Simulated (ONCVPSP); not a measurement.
Pu: one change to an ONCV potential, before and after

- Element: plutonium (Pu)
- Generator: ONCVPSP 4.0.1
- Type: optimised norm-conserving Vanderbilt (ONCV)
- Functional: PBE
- Relativity: scalar-relativistic
- Frozen core: [Xe] 4f14 5d10
- Valence charge: 16
- Reference configuration: 5f5.5 6s2 6p6 6d0.5 7s2
- Partial waves: 6s+7s: rc 2.60 bohr, ncon 4, nbas 9, qcut 3.6 1/bohr, 2 projectors; 6p: rc 1.90 bohr, ncon 4, nbas 7, qcut 5 1/bohr, 2 projectors, debl 0.6 Ha; 6d: rc 3.55 bohr, ncon 4, nbas 9, qcut 5.1 1/bohr, 3 projectors, debl 0.3 Ha; 5f: rc 1.75 bohr, ncon 3, nbas 8, qcut 9.7 1/bohr, 1 projector
- Local potential: polynomial inside 1.50 bohr (lpopt 5, dvloc0 0 Ha)
- Core correction: Teter function, fcfact 2, rcfact 1.4

In the p channel the program set the typed energies aside and used -0.865, 0.250 Ha.

All-electron outer shells of the reference configuration (PBE, scalar-relativistic, ld1.x):

```tsv
shell	level (eV)	outermost node (bohr)	outermost maximum (bohr)
5d	-108.03	0.41	0.76
6s	-50.50	0.75	1.29
6p	-23.54	0.85	1.56
7s	-4.13	1.68	3.43
5f	-3.53	0.42	0.98
6d	-1.76	1.03	2.38
```

Change: s: qcut 2.9; p: qcut 4; d: qcut 4.1; f: qcut 7.8.

Cutoffs: the cutoffs (Ha) at which the residual kinetic energy of the hardest occupied pseudo-wave falls to 1 and 0.1 mHa per electron; they do not see the model core or the augmentation charge, which bear on the density cutoff. Errors are all-electron minus pseudo energies relative to the spin-unpolarised reference configuration.

Question: Predict the effect on cutoff, ghosts and configuration errors.

Answer: The potential gets neither clearly harder nor softer (37 Ha and 41 Ha → 33 Ha and 84 Ha); both files keep a bound ghost (s); the number of tests with a reliable result goes from 4 to 3; of the 3 tests that both files solve, the error grows in 0 and shrinks in 3 by more than 15 % and 0.3 meV (median size 13.2 → 2.5 meV).

| quantity | base | changed |
| --- | --- | --- |
| cutoff, loose | 37 Ha | 33 Ha |
| cutoff, tight | 41 Ha | 84 Ha |
| loose cutoff by channel | s 3.5 Ha, p 14 Ha, d 5.4 Ha, f 37 Ha | s 3.5 Ha, p 33 Ha, d 4.9 Ha, f 29 Ha |
| bound ghosts | s | s |
| GHOST(+) flags under 300 eV | p at 124.3 eV | p at 128.3 eV |
| tests with a reliable result | 4 of 4 | 3 of 4 |
| error for 5f6 6s2 6p6 6d0 7s1, meV [ΔE 5.71 eV] | -18 | -8.7 |
| error for 5f6 6s2 6p6 6d0 7s0, meV [ΔE 17.43 eV] | -13 | -2.5 |
| error for 5f6 6s2 6p6 6d0 7s0 7p2, meV [ΔE 5.60 eV] | -9.4 | -1.5 |
| s: phases at 2.63 bohr within 0.05 rad from the reference energy up to (Ha; the scan ends near 5) | 3.6 | 3.5 |
| p: phases at 1.93 bohr within 0.05 rad from the reference energy up to (Ha; the scan ends near 5) | 3.1 | 3.1 |
| d: phases at 3.60 bohr within 0.05 rad from the reference energy up to (Ha; the scan ends near 5) | 3.1 | 3.1 |
| f: phases at 1.77 bohr within 0.05 rad from the reference energy up to (Ha; the scan ends near 5) | 1.7 | 1.4 |
| rms error of d²Exc/dni dnj with the model core, mHa | 2.25 | 2.20 |

 A true bound ghost makes a file unfit for plane-wave use even where its test errors are small: the radial tests pick states by their node count and pass the ghost by.

The phases are scanned on a grid, which can step over a narrow ghost, so a range of agreement may be shorter than given.

Cost: of two timed runs behind this, the shorter took 8.7 s of wall time and the longer 9.2 s, on one thread (processor not recorded).
